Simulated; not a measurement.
Excited configurations of Db I: one electron is placed in a higher orbital outside [Rn] 5f14 6d2 7s2. The ground configuration is [Rn] 5f14 6d3 7s2. Method: scalar-relativistic Kohn-Sham, PBEsol, spin-polarised, spherical densities, finite nucleus; open shells are filled with parallel spins first (spin-orbit coupling, left out, can overturn this in heavy ions); Fermi nuclear charge, rms radius 5.96 fm (estimated from 0.836 A^(1/3) + 0.57 fm); computed with a radial shooting solver on a logarithmic mesh with Libxc functionals. Excitation = E - E(ground); binding = E(ion) - E, where the ion is the core of charge +1; n* = 1/sqrt(2 binding) in atomic units, and the quantum defect is n - n*.

| outer orbital | excitation (eV) | binding (eV) | n* | quantum defect | eigenvalue (eV) | <r> (bohr) |
|---|---|---|---|---|---|---|
| 6f | 6.269 | 0.954 | 3.776 | 2.224 | -0.462 | 16.58 |
| 7p | 2.629 | 4.594 | 1.721 | 5.279 | -2.423 | 4.557 |
| 7d | 5.626 | 1.597 | 2.919 | 4.081 | -0.787 | 10.55 |
| 7f | 6.556 | 0.667 | 4.515 | 2.485 | -0.390 | 28.07 |

The Delta-SCF ionisation energy is 7.223 eV (NIST Atomic Spectra Database: 6.8 eV, theoretical). Self-interaction in the functional shifts the binding energies and quantum defects, so they are the method's values and not measured ones. Open shells are spherical and high-spin; term and fine-structure splittings are not resolved. Spin-orbit splitting is averaged out at the scalar-relativistic level.

Time and hardware: 6 timed runs behind this needed 0.48 to 0.7 s of wall time each (median 0.51 s), on one thread (processor not recorded).
